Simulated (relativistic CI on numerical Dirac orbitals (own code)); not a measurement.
**Sensitivity of the levels of Bh XXIII to α and to the nuclear radius**

Computed by Dirac-Coulomb-Breit CI, separate exchange-only KLI orbitals for each configuration, derivatives by finite differences, unscaled Slater integrals, QED left out (own radial code, finite nucleus).

Configuration list (outside the closed core [Xe] 4f14 5d10): 5f⁵6s², 5f³6s²6p7s, 5f³6s²7s², 5f⁵7s². The list is cut by size and lacks configurations that can hold low levels.

With x = (α/α₀)² − 1 an excitation energy changes as ω = ω₀ + qx; K = 2q/ω₀ is the relative enhancement. Terms are leading LS components, so labels can repeat. The field-shift factor is F = δν/δ⟨r²⟩ for the transition from the lowest level.

Lowest level 5f⁵6s² ⁴G°5/2.

```tsv
Level	ω₀ (cm⁻¹)	q (cm⁻¹)	F (GHz/fm²)
5f⁵6s² ⁶H°7/2	27075.9	33170	22.7
5f⁵6s² ⁶H°5/2	33170.4	29930	21.6
5f⁵6s² ⁶F°3/2	35784.7	31190	22.7
5f⁵6s² ⁶F°1/2	40188.7	35300	25.6
5f⁵6s² ⁶H°9/2	43055.2	42470	30.2
5f⁵6s² ²L°15/2	48780.8	28880	23.1
5f⁵6s² ⁶H°11/2	50643.5	39370	29.3
5f⁵6s² ⁶F°7/2	52140.1	44210	32.3
5f⁵6s² ⁴I°13/2	54297.5	36270	28
5f⁵6s² ⁶F°9/2	62249.9	43520	33.1
5f⁵6s² ⁶F°5/2	68487.7	50580	38
5f⁵6s² ⁴G°11/2	71626.6	49010	37.5
5f⁵6s² ⁴I°9/2	74295.4	55700	41.7
5f⁵6s² ⁶H°5/2	74435.3	53470	40.4
5f⁵6s² ⁴F°3/2	76469.4	62300	45.8
5f⁵6s² ⁴M°15/2	76638.8	64800	47.5
5f⁵6s² ⁴K°11/2	78018.0	59770	44.6
5f⁵6s² ⁶H°13/2	79113.9	65210	48
5f⁵6s² ⁶P°3/2	81614.2	40290	33.6
5f⁵6s² ²P°1/2	82371.9	56100	42.9
5f⁵6s² ⁴H°7/2	85101.8	58980	45
5f⁵6s² ⁴M°17/2	85188.3	61380	46.6
5f⁵6s² ⁴G°7/2	88499.1	56260	43.8
```

At this charge energies of transitions that change n are usually good to better than 1 %, and those within a shell (Δn = 0) to a few per cent. Terms inside the open d or f shell come out 10 to 20 % too wide with unscaled integrals.

Task: Which transition from the lowest level has the largest |K|?

Result: 5f⁵6s² ⁶H°7/2 at 27075.9 cm⁻¹, K = 2.45.
